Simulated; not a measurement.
**Reading a saddle point**

A first-order saddle point of SiH3ClO2, closed shell, PBE0-D4/def2-TZVP, with one imaginary mode of 711i cm⁻¹:

```
7
angstrom
Si -0.5711 0.2390 0.3761
O 1.1012 0.0787 -0.3898
O -1.0892 0.6068 -1.0397
H 0.4157 0.2929 -1.1992
H -0.4252 1.1879 1.4906
Cl -0.9126 -1.5982 1.2115
H 1.4814 -0.8072 -0.4496
```

Computed with an electronic-structure code (basis: def2-TZVPP and def2-QZVPP); correlated methods freeze the cores. Extrapolation: Hartree–Fock as exp(−7.88 √X), correlation as X^−2.97.

(1) Which contacts change along the imaginary mode, and what lies on either side? (A judgement: the text doesn't fix the answer.)

(2) Which side is lower, and how far does the saddle lie above each? (To be estimated.)

The T1 diagnostic stays at or below 0.015.

Results:

(1) By the calculation: The step is SiH₃ClO₂ ([OH][SiH]([OH])[Cl]) → SiHClO ([O][SiH][Cl]) + H₂O (still joined by a long Si–O bond), with the molecules in contact on both sides. Shortening one way: O2–H4; lengthening the same way: Si1–O2, O3–H4.
```json
{"pair": "O2–H4", "one side (Å)": "2.88", "saddle (Å)": "1.08", "other side (Å)": "0.98"}
{"pair": "Si1–O2", "one side (Å)": "1.63", "saddle (Å)": "1.85", "other side (Å)": "1.93"}
{"pair": "O3–H4", "one side (Å)": "0.96", "saddle (Å)": "1.55", "other side (Å)": "2.31"}
```

(2) The calculation gives: The side with Si1–O2, O3–H4 short is lower by 209.1 kJ/mol; the saddle lies 224.9 kJ/mol above it and 15.8 kJ/mol above the other (CCSD(T) at an estimated basis limit (MP2 extrapolated from triple and quadruple zeta, plus CCSD(T) − MP2 in triple zeta); electronic energies).

Labels in which every atom is bracketed show which atoms are joined, not bond orders.

For scale, one of the runs: CCSD(T)/def2-TZVPP, 188 basis functions, launched by `dft run in.yaml --threads 2 --pin off --events-out ev --progress --plain --max-ram 4352MiB`. Hardware: 2 CPU threads of an Arm Neoverse V2, shared host. Wall time 64 s; peak host memory 1.9 GiB.
